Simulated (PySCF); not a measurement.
A species of formula C5H13OPSi2 has this rotational fingerprint, computed with PBE0/pcSseg-1 in PySCF (dipole) on a GFN2-xTB geometry, gas phase:

```
Rotational constants : A = 2167, B = 355.9, C = 321.1 MHz
Dipole components    : |μa| = 2.67 D, |μb| = 0.89 D, |μc| = 0.07 D
Inertial defect      : -79.33 u·Å²
κ                    : -0.96
```

Question: Which candidate fits, each taken in the one conformer that was computed?
A. `[CH2:1]=[C:2]([CH2:3][SiH2:4][SiH2:5][PH2:6])[C:7]([CH3:8])=[O:9]` with C1–C2–C3–Si4 128°, C2–C3–Si4–Si5 99°, C3–Si4–Si5–P6 -59°, Si4–Si5–P6–H -83° and -176°, C1–C2–C7–C8 33°
B. `[O:1]=[CH:2]/[CH:3]=[CH:4]/[Si@@H:5]([PH2:6])[CH2:7][CH2:8][SiH3:9]` with O1–C2–C3–C4 180°, C3–C4–Si5–P6 -11°, C4–Si5–P6–H -158° and -65°, C4–Si5–C7–C8 -158°, Si5–C7–C8–Si9 -72°
C. `[CH:1]#[C:2][CH2:3][CH2:4][Si@@:5]([SiH3:6])([PH2:7])[O:8][CH3:9]` with C2–C3–C4–Si5 175°, C3–C4–Si5–Si6 56°, C4–Si5–P7–H -77° and -169°, C4–Si5–O8–C9 -72°
D. `[PH2:1][Si@H:2]1[CH2:3][Si@H:4]([O:5][CH:6]2[CH2:7][CH2:8]2)[CH2:9]1` with H–P1–Si2–C3 179° and 87°, C3–Si4–O5–C6 78°, Si4–O5–C6–C7 -151°
E. `[O:1]=[CH:2]/[CH:3]=[CH:4]\[Si@H:5]([PH2:6])[CH2:7][CH2:8][SiH3:9]` with O1–C2–C3–C4 178°, C3–C4–Si5–P6 -75°, C4–Si5–P6–H 59° and 152°, C4–Si5–C7–C8 163°, Si5–C7–C8–Si9 -177°
F. `[CH:1]#[C:2][SiH2:3][Si@@H:4]([PH2:5])[O:6][CH:7]([CH3:8])[CH3:9]` with C2–Si3–Si4–P5 74°, Si3–Si4–P5–H -65° and 28°, Si3–Si4–O6–C7 -167°, Si4–O6–C7–C8 99°

Answer: E. It is O=C/C=C\[Si@H](P)CC[SiH3], a near-prolate asymmetric top, point group C1. The candidates at the same level (rigid rotor, commonest isotopes):

```json
{"SMILES": "O=C/C=C\\[Si@H](P)CC[SiH3]", "A (MHz)": "2167", "B (MHz)": "355.9", "C (MHz)": "321.1", "μa (D)": "2.67", "μb (D)": "0.89", "μc (D)": "0.07", "Δ (u·Å²)": "-79.33", "point group": "C1", "rotor": "near-prolate asymmetric top"}
{"SMILES": "O=C/C=C/[Si@@H](P)CC[SiH3]", "A (MHz)": "2078", "B (MHz)": "372.7", "C (MHz)": "340.7", "μa (D)": "3.16", "μb (D)": "1.48", "μc (D)": "1.24", "Δ (u·Å²)": "-115.86", "point group": "C1", "rotor": "near-prolate asymmetric top"}
{"SMILES": "C=C(C[SiH2][SiH2]P)C(C)=O", "A (MHz)": "1399", "B (MHz)": "753.4", "C (MHz)": "528.9", "μa (D)": "3.49", "μb (D)": "0.88", "μc (D)": "0.33", "Δ (u·Å²)": "-76.50", "point group": "C1", "rotor": "asymmetric top"}
{"SMILES": "C#CCC[Si@@]([SiH3])(P)OC", "A (MHz)": "1077", "B (MHz)": "555.7", "C (MHz)": "494.6", "μa (D)": "0.45", "μb (D)": "0.50", "μc (D)": "0.18", "Δ (u·Å²)": "-357.05", "point group": "C1", "rotor": "asymmetric top"}
{"SMILES": "C#C[SiH2][Si@@H](P)OC(C)C", "A (MHz)": "1490", "B (MHz)": "513.7", "C (MHz)": "421.6", "μa (D)": "0.44", "μb (D)": "0.19", "μc (D)": "0.12", "Δ (u·Å²)": "-124.38", "point group": "C1", "rotor": "asymmetric top"}
{"SMILES": "P[Si@H]1C[Si@H](OC2CC2)C1", "A (MHz)": "3127", "B (MHz)": "407.4", "C (MHz)": "395.0", "μa (D)": "1.09", "μb (D)": "0.84", "μc (D)": "0.21", "Δ (u·Å²)": "-122.51", "point group": "C1", "rotor": "near-prolate asymmetric top"}
```

`C=C(C[SiH2][SiH2]P)C(C)=O` has B 112 % too high; `C#C[SiH2][Si@@H](P)OC(C)C` has B 44 % too high; `C#CCC[Si@@]([SiH3])(P)OC` has B 56 % too high; `P[Si@H]1C[Si@H](OC2CC2)C1` has A 44 % too high; `O=C/C=C/[Si@@H](P)CC[SiH3]` has C 6 % too high. No structure here is proved a minimum.

Time and hardware: 6 timed runs behind this (PBE0/pcSseg-1 NMR shielding; inputs of 22 atoms) took 93 s to 2.7 min of wall time each (median 2.6 min), on one thread of Arm Neoverse N1 or Intel Xeon at 2.5 GHz. The hosts were shared, so the times are rough.
